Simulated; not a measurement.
Results of a calculation; reference values are marked as such.
Initial-state core-level shifts of the mendelevium ion Md+ when its valence configuration changes from [Rn] 5f13 7s1. Code: a radial shooting solver on a logarithmic mesh with Libxc functionals. Model: scalar-relativistic Kohn-Sham, BLYP, spin-polarised, spherical densities, finite nucleus; open shells are filled with parallel spins first (spin-orbit coupling, left out, can overturn this in heavy ions); Fermi nuclear charge, rms radius 5.89 fm (estimated from 0.836 A^(1/3) + 0.57 fm). Shifts are changes of the shell-averaged eigenvalues in eV (positive: less bound); the change of the density at the nucleus, which sets a Mossbauer isomer shift, is in e/bohr^3, on a base of 1.497e+07.

| valence | 1s | 4s | 4p | 4f | density at nucleus |
|---|---|---|---|---|---|
| 5f12 7s1 7p1 | -8.525 | -9.048 | -9.039 | -9.069 | +256 |
| 5f11 6d2 7s1 | -11.210 | -12.306 | -12.279 | -12.352 | +458 |
| 5f12 6d1 7s1 | -5.543 | -6.052 | -6.041 | -6.074 | +218 |
| 5f13 7p1 | -1.831 | -1.805 | -1.805 | -1.804 | -357 |
| 5f12 7s2 | -6.830 | -7.369 | -7.360 | -7.391 | +649 |
| 5f13.5 7s0.5 | +3.019 | +3.253 | +3.251 | +3.263 | -263 |
| 5f14 | +5.735 | +6.173 | +6.170 | +6.193 | -480 |
| 5f11 7s2 7p1 | -16.091 | -17.236 | -17.211 | -17.279 | +1048 |
| 5f13 6d0.5 7s0.5 | +0.372 | +0.388 | +0.389 | +0.388 | -179 |

Time and hardware: 10 timed runs behind this took 0.34 to 0.39 s of wall time each (median 0.35 s), on one thread of Intel Xeon Platinum 8375C. The hosts were shared with other jobs, which can slow a run.
